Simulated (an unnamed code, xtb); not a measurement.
Species: WH5, charge 0, multiplicity 2. The spin state was set by rule; other spins were not relaxed. SMILES: [WH5]

Atoms: W1, H2, H3, H4, H5, H6. Bonds: W1-H2, W1-H3, W1-H4, W1-H5, W1-H6.

Optimised bond lengths (Å) and angles (degrees) at several levels: GFN2-xTB with xtb; SVWN5/def2-TZVP with the unnamed code; PBE/def2-TZVP with the unnamed code; r2SCAN/def2-TZVP with the unnamed code; MP2/def2-TZVP with the unnamed code. The four unnamed-code runs started from the B3LYP-D3(BJ)/def2-TZVP geometry and have C2v symmetry. The GFN2-xTB run started from another geometry and ended in a different structure, a trigonal bipyramid (D3h) with a vanishing HOMO–LUMO gap (a partly filled degenerate level, with no Jahn–Teller distortion), so its column does not describe the same shape as the others.

| coordinate | GFN2-xTB | SVWN5/def2-TZVP | PBE/def2-TZVP | r2SCAN/def2-TZVP | MP2/def2-TZVP |
|---|---|---|---|---|---|
| W1-H2 | 1.867 | 1.717 | 1.722 | 1.715 | 1.719 |
| W1-H3 | 1.782 | 1.689 | 1.695 | 1.688 | 1.681 |
| W1-H5 | 1.867 | 1.679 | 1.683 | 1.674 | 1.667 |
| H2-W1-H3 | 90.0 | 104.9 | 104.6 | 104.5 | 104.7 |
| H2-W1-H4 | 120.0 | 117.4 | 117.1 | 116.9 | 117.2 |
| H2-W1-H5 | 120.0 | 121.3 | 121.4 | 121.6 | 121.4 |
| H3-W1-H5 | 90.0 | 60.4 | 61.1 | 61.4 | 60.9 |
| H3-W1-H6 | 180.0 | 120.8 | 122.2 | 122.7 | 121.8 |
